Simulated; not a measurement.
The gradient vanishes at this geometry of Si(SiH3)4.

```xyz
17

Si    -0.0112     0.0000     0.0049
Si    -0.1256     0.0000     2.3423
H     -1.5426     0.0000     2.7969
H      0.5494    -1.2083     2.8890
H      0.5494     1.2083     2.8890
Si     2.2435     0.0000    -0.6642
H      3.1404     0.0000     0.5232
H      2.5459    -1.2068    -1.4806
H      2.5459     1.2068    -1.4806
Si    -1.0645     1.9127    -0.8369
H     -0.9893     1.9268    -2.3233
H     -2.4964     1.9428    -0.4326
H     -0.3973     3.1372    -0.3170
Si    -1.0645    -1.9127    -0.8369
H     -0.9893    -1.9268    -2.3233
H     -0.3973    -3.1372    -0.3170
H     -2.4964    -1.9428    -0.4326
```
Charge 0, spin multiplicity 1.

Task: Is this stationary point a minimum or a saddle point for PBE0/def2-TZVP, restricted? Give the evidence from the Hessian.

Result: First-order saddle, 80i cm⁻¹. Modes (cm⁻¹): 80i, 78, 78, 86, 87, 90 (the lowest ones). The lowest imaginary mode moves mainly H7, H8, H9. Stepping along it and relaxing lowers the energy by 0.031 eV: the bonds are kept, in a shape that is tetrahedral (that point against this one: another conformation, H–Si–Si–Si torsions 59/60° against 0/60°), and the point group is then Td (minimum).
